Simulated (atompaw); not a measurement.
## silver (Ag): PAW (atompaw) pseudisation with PBE, scalar-relativistic reference atom.

atompaw 4.2.0.5 input, output lines left out:

```
Ag 47
GGA-PBE scalarrelativistic loggrid 1500 logderivrange -6 5 276
5 5 4 0 0 0
5 0 1
5 1 0
0 0 0
c
c
c
c
v
c
c
v
v
c
v
2
2.30 1.80 2.25 2.05
y
0.85
n
n
y
0.05
n
bloechl sinc
3 0 vpsmatchnc
```

Calculated quality:

- Cutoffs needed: 90 Ry and 110 Ry (the cutoffs (Ry, on a coarse ladder) from which the occupation-weighted sum of valence levels, in a spherical-Bessel basis at the reference potential, stays within 10 and 1 mRy of its value at 400 Ry)
- Ghost test: ghost state, extra bound levels that the all-electron valence spectrum of the same l lacks: s at -37.4 eV; a true bound ghost makes a file unfit for plane-wave use (spherical-Bessel basis up to 400 Ry, 20 bohr box)
- Lowest eigenvalue of the overlap operator: 0.00 (s channel)
- Overlap eigenvalues printed by atompaw (projector basis): 0.0013, 0.0221, 0.368, 0.968, 1.75, 26.8
- Warning: the pseudo core plus compensation charge is negative at some radii, so no UPF file was written
- Share of each valence orbital outside the PAW sphere: 5s 73 %, 4p 0 %, 5p 94 %, 4d 10 %

Generation and tests took about 5 s on one core of a shared server CPU.
